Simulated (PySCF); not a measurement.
Isomers of C3H7N. All species are isolated molecules in the gas phase. One relaxed conformer stands for each flexible species; it need not be the lowest. Strings in code marks are SMILES.

Level of theory: PBE0-D4/def2-TZVP (PySCF). Delta-SCF ions had no search for a lower state. Excitations are Tamm–Dancoff values on a coarser integration grid. The basis has no diffuse functions, so Rydberg states are missing or too high.

```json
[
 {"species": "`C1(CC1)N`", "vertical ionisation energy (Delta-SCF) (eV)": "9.24", "T1 excitation (TDA) (eV)": "6.33"},
 {"species": "`C(N=C)C` (C–N–C–C torsion 122°)", "vertical ionisation energy (Delta-SCF) (eV)": "9.59", "T1 excitation (TDA) (eV)": "4.11"},
 {"species": "`C/C=N\\C`", "vertical ionisation energy (Delta-SCF) (eV)": "9.12", "T1 excitation (TDA) (eV)": "4.11"},
 {"species": "`C=CNC` (C–C–N–C torsion 152°)", "vertical ionisation energy (Delta-SCF) (eV)": "7.89", "T1 excitation (TDA) (eV)": "3.94"},
 {"species": "`C/C=C/N`", "vertical ionisation energy (Delta-SCF) (eV)": "7.90", "T1 excitation (TDA) (eV)": "4.02"},
 {"species": "`C/C=C\\N`", "vertical ionisation energy (Delta-SCF) (eV)": "7.93", "T1 excitation (TDA) (eV)": "4.07"}
]
```
